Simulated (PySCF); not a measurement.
TDDFT excited states: C4H12BP

Species: C₄H₁₂BP.
SMILES: `CC(C)(C)BP`

Computed with TDDFT CAM-B3LYP/def2-SVPD, vertical, gas phase, core orbitals frozen in the response in PySCF. Geometry: PBE0-D3(BJ)/def2-SVP, one conformer, isolated molecule. Torsions of this conformer, `[CH3:1][C:2]([CH3:3])([CH3:4])[BH:5][PH2:6]`: C1–C2–B5–P6 18°, H–P6–B5–C2 -48°, H–P6–B5–C2 -151°.

```csv
state,E (eV),E (hartree),f,|μ| (D),"main configurations (H = HOMO, L = LUMO)"
S1,4.95,0.1819,0.077,2.02,H→L (86%)
S2,5.70,0.2095,0.011,0.71,"H-1→L (83%), H-2→L (9%)"
S3,6.42,0.2358,0.079,1.80,H-2→L (72%)
S4,6.56,0.2410,0.044,1.33,"H→L+1 (65%), H→L+3 (21%), H→L+4 (8%)"
S5,6.78,0.2491,0.076,1.72,"H→L+2 (48%), H→L+3 (20%), H→L+1 (15%)"
S6,7.36,0.2706,0.016,0.75,H-3→L (96%)
S7,7.42,0.2729,0.0009,0.18,"H-4→L (83%), H-2→L (11%)"
S8,7.71,0.2832,0.140,2.19,"H→L+6 (40%), H→L+4 (24%), H→L+2 (11%)"
S9,7.86,0.2887,0.0062,0.46,"H-1→L+1 (36%), H→L+2 (12%), H→L+3 (12%)"
S10,8.10,0.2977,0.032,1.02,"H-1→L+1 (38%), H→L+4 (26%)"
```

Triplets (Tamm–Dancoff): T1 3.83 eV, H→L (96%); T2 5.15 eV, H-1→L (91%); T3 5.69 eV, H-2→L (73%), H-4→L (16%); T4 5.84 eV, H→L+3 (41%), H→L+2 (22%), H→L+4 (17%).

The lowest singlet comes at 251 nm (478 kJ/mol) in the ultraviolet; it is of moderate strength; its leading configuration is HOMO→LUMO (86%). The strongest level in the table is S8 at 7.71 eV (161 nm, f = 0.140). Löwdin shares by element: HOMO phosphorus 59%, boron 19%, hydrogen 12% or more; LUMO boron 43%, phosphorus 22%, hydrogen 8% or more, carbon 7% or more (atoms not listed hold the other 20%). The listed states span 3.15 eV, and the widest gap between neighbours is 0.75 eV (S1 to S2). Of the 10 states listed, 8 reach f = 0.01 and none stays under 0.0005. Orbital energies (eV): HOMO-3 -10.82, HOMO-2 -10.40, HOMO-1 -9.72, HOMO -8.49, LUMO -0.21, LUMO+1 0.99, LUMO+2 1.85. All these states lie below the vertical ionisation energy of 9.31 eV (ΔSCF). Only the lowest 10 singlets were computed, as vertical energies without vibronic structure.

On one thread of an Arm Neoverse N1, on a shared host, this took 4.0 min wall and 1.0 GiB of memory at its peak.
